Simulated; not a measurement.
Cost and result up the ladder for AlCl2Me (CH₃AlCl₂) (7 atoms). The state is a singlet with charge 0. Geometry: PBE0-D4/def2-SVP.

Cartesian coordinates in Å:
```
Al 0.296 -0.015 0.908
Cl -0.848 0.826 2.454
Cl 2.098 -0.926 1.481
C -0.289 0.030 -0.932
H -0.971 -0.815 -1.126
H 0.557 -0.057 -1.630
H -0.843 0.956 -1.154
```

The program on 4 threads of Arm Neoverse V2 on a shared host. Times are rough, and most runs start from the orbitals of an earlier one. r2SCAN0-D4/def2-TZVP serves as the yardstick here, not as an exact answer. Differences are given only for rows in sets of like size (and for xTB, whose basis is part of the method), since another set adds its own error. Binding counts from free atoms at the same level (Al doublet, Cl doublet, C triplet, H doublet; other spins of the atoms weren't run), without zero-point energy or a counterpoise term.

B3LYP takes the VWN-RPA correlation. Correlated methods freeze 16 core orbitals.

Correlated methods converge slowly with the basis.

```json
{"level": "HF/6-31G", "functions": "54", "wall time": "0.15 s", "binding energy per atom (eV)": "2.50", "difference from r2SCAN0-D4/def2-TZVP (eV)": "–"}
{"level": "PBE-D4/def2-SVP", "functions": "83", "wall time": "0.45 s", "binding energy per atom (eV)": "3.67", "difference from r2SCAN0-D4/def2-TZVP (eV)": "–"}
{"level": "B3LYP-D4/6-31G", "functions": "54", "wall time": "0.5 s", "binding energy per atom (eV)": "3.34", "difference from r2SCAN0-D4/def2-TZVP (eV)": "–"}
{"level": "HF/def2-TZVP", "functions": "160", "wall time": "0.65 s", "binding energy per atom (eV)": "2.82", "difference from r2SCAN0-D4/def2-TZVP (eV)": "-0.80"}
{"level": "PBE0-D4/def2-SVP", "functions": "83", "wall time": "0.65 s", "binding energy per atom (eV)": "3.64", "difference from r2SCAN0-D4/def2-TZVP (eV)": "–"}
{"level": "MP2/def2-TZVP", "functions": "160", "wall time": "0.8 s", "binding energy per atom (eV)": "3.59", "difference from r2SCAN0-D4/def2-TZVP (eV)": "-0.03"}
{"level": "PBE-D4/def2-TZVP", "functions": "160", "wall time": "0.85 s", "binding energy per atom (eV)": "3.65", "difference from r2SCAN0-D4/def2-TZVP (eV)": "0.03"}
{"level": "revPBE-D4/def2-TZVP", "functions": "160", "wall time": "0.85 s", "binding energy per atom (eV)": "3.57", "difference from r2SCAN0-D4/def2-TZVP (eV)": "-0.05"}
{"level": "PBE0-D4/def2-TZVP (with forces)", "functions": "160", "wall time": "1.7 s", "binding energy per atom (eV)": "3.63", "difference from r2SCAN0-D4/def2-TZVP (eV)": "0.01"}
{"level": "r2SCAN-D4/def2-TZVP", "functions": "160", "wall time": "1.9 s", "binding energy per atom (eV)": "3.66", "difference from r2SCAN0-D4/def2-TZVP (eV)": "0.04"}
{"level": "r2SCAN0-D4/def2-TZVP", "functions": "160", "wall time": "2.1 s", "binding energy per atom (eV)": "3.62", "difference from r2SCAN0-D4/def2-TZVP (eV)": "0.00"}
{"level": "r2SCANh-D4/def2-TZVP", "functions": "160", "wall time": "2.3 s", "binding energy per atom (eV)": "3.64", "difference from r2SCAN0-D4/def2-TZVP (eV)": "0.02"}
{"level": "B97M-V/def2-TZVP", "functions": "160", "wall time": "3.5 s", "binding energy per atom (eV)": "3.67", "difference from r2SCAN0-D4/def2-TZVP (eV)": "0.05"}
{"level": "CCSD(T)/def2-TZVPP", "functions": "199", "wall time": "24 s", "binding energy per atom (eV)": "3.55", "difference from r2SCAN0-D4/def2-TZVP (eV)": "-0.08"}
```
